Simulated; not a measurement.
`SBCl` + `C[SeH]` → `C[Se]BCl` + H₂S  (ligand exchange at a B–S bond)

Gas-phase electronic energies from the program, PBE0-D4/def2-TZVP geometries. CCSD(T)/CBS is the MP2 limit (def2-TZVPP, def2-QZVPP) plus CCSD(T) − MP2 in def2-TZVPP, frozen cores. This one scheme is used for every species. DFT in def2-TZVPP. B3LYP here is the variant with VWN-RPA as its local correlation; programs differ in this. For Se outer-core shells are correlated without core-valence functions, which leaves a few kJ/mol of doubt a bond. Scalar relativity is left out up to krypton. One conformer a species, not always the lowest.

```tsv
species	B3LYP energy (Eh)
`SBCl`	-884.58014
`C[SeH]`	-2442.11820
`C[Se]BCl`	-2927.26926
H₂S	-399.42676
```

**Question.** Work out ΔE.

**Answer.** ΔE = (-2927.26926) + (-399.42676) − (-884.58014) − (-2442.11820) = 0.00232 Eh = +1.5 kcal/mol. CCSD(T)/CBS gives -0.5 kcal/mol.

Largest T1 diagnostic among the species: 0.013.

The D4 term adds −0.7 kcal/mol with B3LYP and −0.4 kcal/mol with PBE0; it sums over pairs of atoms, weighted by their polarisabilities, and B3LYP, whose exchange is more repulsive, gets the larger term. At CCSD(T), def2-SVP lies +2.7 kcal/mol from the extrapolated value and def2-TZVPP +0.3 kcal/mol.

Wall times of runs on species here (3 to 8 atoms): CCSD(T)/def2-SVP single point (4 runs), 0.15 to 3.3 s each on 2 to 4 threads; CCSD(T)/def2-QZVPP single point (2 runs), 8 s to 5.5 min each on 2 threads. The processor was Arm Neoverse V1 (where recorded). Some hosts were shared, and the program was a development build.
